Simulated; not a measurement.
# Nudged elastic band run: C$_{2}$H$_{8}$SSi$_{2}$

The input (input.yaml):

```yaml
crystal:
  periodic: [false, false, false]
  atoms:
    - { symbol: C, position_ang: [-0.728058, -0.483965, 1.641593] }
    - { symbol: Si, position_ang: [-0.513211, -0.239338, -0.216768] }
    - { symbol: Si, position_ang: [1.733803, -0.577518, -0.927872] }
    - { symbol: C, position_ang: [-1.025565, 1.52702, -0.749354] }
    - { symbol: S, position_ang: [-1.208882, 2.780284, 0.252171] }
    - { symbol: H, position_ang: [-0.457263, -1.505803, 1.919992] }
    - { symbol: H, position_ang: [-0.096539, 0.208789, 2.200417] }
    - { symbol: H, position_ang: [-1.765953, -0.309249, 1.933669] }
    - { symbol: H, position_ang: [-1.390304, -1.173557, -0.982376] }
    - { symbol: H, position_ang: [2.649603, 0.339282, -0.195096] }
    - { symbol: H, position_ang: [2.145422, -1.983363, -0.656602] }
    - { symbol: H, position_ang: [1.860489, -0.316733, -2.388565] }
    - { symbol: H, position_ang: [-1.183042, 1.699551, -1.816509] }
basis:
  gaussian: { orbitals: cc-pVDZ }
hamiltonian:
  xc: hf
neb:
  order_check: false
  images: 5
  f_tol: 0.05
  max_iterations: 60
  final_atoms:
    - { symbol: C, position_ang: [-0.79107884, -0.57085242, 1.59090802] }
    - { symbol: Si, position_ang: [-0.49030322, -0.23866579, -0.25240723] }
    - { symbol: Si, position_ang: [1.78751825, -0.48068604, -0.87229453] }
    - { symbol: C, position_ang: [-1.10021046, 1.53673206, -0.64730561] }
    - { symbol: S, position_ang: [-0.15013861, 2.73861191, -1.15630684] }
    - { symbol: H, position_ang: [-0.50604882, -1.59525361, 1.84479928] }
    - { symbol: H, position_ang: [-0.20359345, 0.11055872, 2.21096792] }
    - { symbol: H, position_ang: [-1.84684135, -0.44207004, 1.84342344] }
    - { symbol: H, position_ang: [-1.34772397, -1.16073025, -1.05572386] }
    - { symbol: H, position_ang: [2.65945617, 0.40517289, -0.05669494] }
    - { symbol: H, position_ang: [2.18645561, -1.89498978, -0.61203793] }
    - { symbol: H, position_ang: [1.98521921, -0.19440436, -2.31695419] }
    - { symbol: H, position_ang: [-2.16221051, 1.75197671, -0.50567353] }
  initial_path:
    images:
      - { positions_ang: [[-0.728058, -0.483965, 1.641593], [-0.513211, -0.239338, -0.216768], [1.733803, -0.577518, -0.927872], [-1.025565, 1.52702, -0.749354], [-1.208882, 2.780284, 0.252171], [-0.457263, -1.505803, 1.919992], [-0.096539, 0.208789, 2.200417], [-1.765953, -0.309249, 1.933669], [-1.390304, -1.173557, -0.982376], [2.649603, 0.339282, -0.195096], [2.145422, -1.983363, -0.656602], [1.860489, -0.316733, -2.388565], [-1.183042, 1.699551, -1.816509]] }
      - { positions_ang: [[-0.72669031, -0.53280676, 1.61307541], [-0.52540653, -0.23020788, -0.2290206], [1.70643617, -0.53246917, -0.89227554], [-1.0281463, 1.51911231, -0.76112604], [-0.78942698, 2.75956382, -0.12354915], [-0.46638941, -1.53792448, 1.86984155], [-0.11322314, 0.16416209, 2.19494363], [-1.77156814, -0.35616237, 1.90038806], [-1.36635793, -1.18279616, -0.98424314], [2.60991007, 0.39080931, -0.12888786], [2.13760667, -1.93344973, -0.60563119], [1.87186516, -0.26497775, -2.33849851], [-1.51810933, 1.70254677, -1.50031661]] }
      - { positions_ang: [[-0.72532261, -0.58164852, 1.58455781], [-0.53760205, -0.22107775, -0.2412732], [1.67906934, -0.48742034, -0.85667907], [-1.03072759, 1.51120462, -0.77289809], [-0.36997195, 2.73884364, -0.49926931], [-0.47551582, -1.57004595, 1.81969109], [-0.12990729, 0.11953519, 2.18947027], [-1.77718327, -0.40307574, 1.86710711], [-1.34241185, -1.19203533, -0.98611027], [2.57021713, 0.44233663, -0.06267972], [2.12979133, -1.88353647, -0.55466038], [1.88324131, -0.21322251, -2.28843202], [-1.85317667, 1.70554254, -1.18412422]] }
      - { positions_ang: [[-0.72395492, -0.63049028, 1.55604022], [-0.54979758, -0.21194763, -0.25352579], [1.6517025, -0.44237151, -0.82108261], [-1.03330889, 1.50329693, -0.78467013], [0.04948307, 2.71812346, -0.87498946], [-0.48464222, -1.60216743, 1.76954064], [-0.14659143, 0.07490828, 2.1839969], [-1.78279841, -0.44998911, 1.83382617], [-1.31846578, -1.20127449, -0.98797741], [2.5305242, 0.49386394, 0.00352841], [2.121976, -1.8336232, -0.50368957], [1.89461747, -0.16146726, -2.23836553], [-2.188244, 1.70853831, -0.86793184]] }
      - { positions_ang: [[-0.74632956, -0.61061099, 1.56766282], [-0.52996613, -0.22085368, -0.25315294], [1.69697442, -0.45514302, -0.83815325], [-1.05560941, 1.51444197, -0.73888196], [-0.01705749, 2.72495294, -0.96876192], [-0.49177776, -1.59986282, 1.79462685], [-0.16559211, 0.08679176, 2.19298724], [-1.80414606, -0.44734942, 1.83702526], [-1.32821851, -1.18775974, -1.01055956], [2.57350152, 0.46430025, -0.01654604], [2.1434692, -1.85407872, -0.53980569], [1.92481805, -0.17244629, -2.26456175], [-2.17956617, 1.72301778, -0.74717907]] }
      - { positions_ang: [[-0.7687042, -0.59073171, 1.57928542], [-0.51013467, -0.22975973, -0.25278009], [1.74224634, -0.46791453, -0.85522389], [-1.07790994, 1.52558701, -0.69309378], [-0.08359805, 2.73178243, -1.06253438], [-0.49891329, -1.59755822, 1.81971307], [-0.18459278, 0.09867524, 2.20197758], [-1.8254937, -0.44470973, 1.84022435], [-1.33797124, -1.174245, -1.03314171], [2.61647885, 0.43473657, -0.03662049], [2.16496241, -1.87453425, -0.57592181], [1.95501863, -0.18342533, -2.29075797], [-2.17088834, 1.73749724, -0.6264263]] }
      - { positions_ang: [[-0.79107884, -0.57085242, 1.59090802], [-0.49030322, -0.23866579, -0.25240723], [1.78751825, -0.48068604, -0.87229453], [-1.10021046, 1.53673206, -0.64730561], [-0.15013861, 2.73861191, -1.15630684], [-0.50604882, -1.59525361, 1.84479928], [-0.20359345, 0.11055872, 2.21096792], [-1.84684135, -0.44207004, 1.84342344], [-1.34772397, -1.16073025, -1.05572386], [2.65945617, 0.40517289, -0.05669494], [2.18645561, -1.89498978, -0.61203793], [1.98521921, -0.19440436, -2.31695419], [-2.16221051, 1.75197671, -0.50567353]] }
```

Launched with:

```bash
$ dft run input.yaml --threads 2 --pin off --max-ram 3072MiB --backend cpu --events-out ev --progress --plain --runs-dir out
```

Output, in part (warnings, iteration lines, the closing report on the highest movable image, with atoms numbered from 0):

```
NEB end point (image 0): max|allowed force component| = 5.928e-3 eV/Å (the criterion of neb.relax_end_points is 1.000e-2)
NEB end point (image 6): max|allowed force component| = 1.221e-2 eV/Å (the criterion of neb.relax_end_points is 1.000e-2)
NEB iter   1: max|band force component| = 1.413e1 eV/Å  barrier→ = 2.5810 eV  barrier← = 2.5640 eV  Δτ_max = 0.2000 Å  (270 SCF iters)
NEB iter   2: max|band force component| = 4.831e0 eV/Å  barrier→ = 0.4913 eV  barrier← = 0.4743 eV  Δτ_max = 0.1991 Å  (190 SCF iters)
NEB iter   3: max|band force component| = 1.462e0 eV/Å  barrier→ = 0.1823 eV  barrier← = 0.1652 eV  Δτ_max = 0.1992 Å  (195 SCF iters)
NEB iter   4: max|band force component| = 8.516e-1 eV/Å  barrier→ = 0.0705 eV  barrier← = 0.0534 eV  Δτ_max = 0.1699 Å  (194 SCF iters)
NEB iter   5: max|band force component| = 6.907e-1 eV/Å  barrier→ = 0.0484 eV  barrier← = 0.0314 eV  Δτ_max = 0.0556 Å  (200 SCF iters)
NEB iter   6: max|band force component| = 4.087e-1 eV/Å  barrier→ = 0.0351 eV  barrier← = 0.0180 eV  CI = image 3  Δτ_max = 0.1986 Å  (194 SCF iters)
NEB iter   7: max|band force component| = 5.855e-1 eV/Å  barrier→ = 0.0315 eV  barrier← = 0.0145 eV  CI = image 4  Δτ_max = 0.1984 Å  (198 SCF iters)
NEB iter   8: max|band force component| = 2.317e0 eV/Å  barrier→ = 0.2827 eV  barrier← = 0.2657 eV  CI = image 3  Δτ_max = 0.1015 Å  (198 SCF iters)
NEB iter   9: max|band force component| = 1.001e0 eV/Å  barrier→ = 0.0756 eV  barrier← = 0.0586 eV  CI = image 3  Δτ_max = 0.2000 Å  (195 SCF iters)
NEB iter  10: max|band force component| = 2.656e0 eV/Å  barrier→ = 0.3266 eV  barrier← = 0.3095 eV  CI = image 2  Δτ_max = 0.1003 Å  (187 SCF iters)
NEB iter  11: max|band force component| = 2.101e0 eV/Å  barrier→ = 0.2254 eV  barrier← = 0.2084 eV  CI = image 2  Δτ_max = 0.1979 Å  (192 SCF iters)
NEB iter  12: max|band force component| = 1.208e0 eV/Å  barrier→ = 0.0812 eV  barrier← = 0.0642 eV  CI = image 2  Δτ_max = 0.1466 Å  (197 SCF iters)
NEB iter  13: max|band force component| = 3.192e-1 eV/Å  barrier→ = 0.0293 eV  barrier← = 0.0123 eV  CI = image 4  Δτ_max = 0.0585 Å  (204 SCF iters)
NEB iter  14: max|band force component| = 9.418e-2 eV/Å  barrier→ = 0.0294 eV  barrier← = 0.0123 eV  CI = image 4  Δτ_max = 0.0135 Å  (195 SCF iters)
NEB iter  15: max|band force component| = 4.449e-2 eV/Å  barrier→ = 0.0293 eV  barrier← = 0.0123 eV  CI = image 4  Δτ_max = 0.0000 Å  (363 SCF iters)
Total energy: -28728.87409800 eV, -1055.7666499713 hartree
Atom 0 at    -0.769599    -0.514810     1.610600 Å, force     0.002179    -0.000487     0.000310 eV/Å
Atom 1 at    -0.500967    -0.259407    -0.247588 Å, force    -0.003093    -0.007389    -0.003302 eV/Å
Atom 2 at     1.770909    -0.516852    -0.888688 Å, force    -0.001023     0.001109    -0.001656 eV/Å
Atom 3 at    -1.104549     1.503427    -0.715283 Å, force     0.004500     0.005439     0.002860 eV/Å
Atom 4 at    -0.234691     2.837283    -0.444813 Å, force     0.000552    -0.004460    -0.004031 eV/Å
Atom 5 at    -0.462852    -1.522291     1.903987 Å, force     0.000880     0.003566     0.001407 eV/Å
Atom 6 at    -0.183234     0.206166     2.184327 Å, force    -0.000815     0.002797    -0.000893 eV/Å
Atom 7 at    -1.823011    -0.389636     1.873001 Å, force    -0.001201    -0.001377     0.000504 eV/Å
Atom 8 at    -1.348787    -1.224632    -1.009122 Å, force     0.000987     0.001865     0.000040 eV/Å
Atom 9 at     2.664425     0.343575    -0.070665 Å, force     0.000860    -0.001986     0.004313 eV/Å
Atom 10 at     2.167846    -1.940076    -0.687764 Å, force    -0.000765    -0.000858    -0.003328 eV/Å
Atom 11 at     1.937589    -0.177207    -2.328029 Å, force     0.001116     0.003243     0.002461 eV/Å
Atom 12 at    -2.092581     1.619860    -1.165263 Å, force    -0.004177    -0.001463     0.001314 eV/Å
Dipole moment:    -0.237167    -0.357787     0.097992 e Å
```

The run converged. A vibrational analysis at the climbing image gives one clearly imaginary mode, 47i cm⁻¹: a first-order saddle point.

Final band (atoms are numbered from 1 in the order of the input):

```csv
image,path coordinate (Å),energy (kJ/mol),dihedral Si3–Si2–C4–H13 (°)
0,0.00,0.0,71
1,0.44,0.5,86
2,0.89,1.6,103
3,1.33,2.6,120
4,1.77,2.8,137
5,2.30,2.1,156
6,2.82,1.6,174
```

The run took 3.5 min on 2 threads of Arm Neoverse V1 (shared host), peak memory 0.31 GiB.
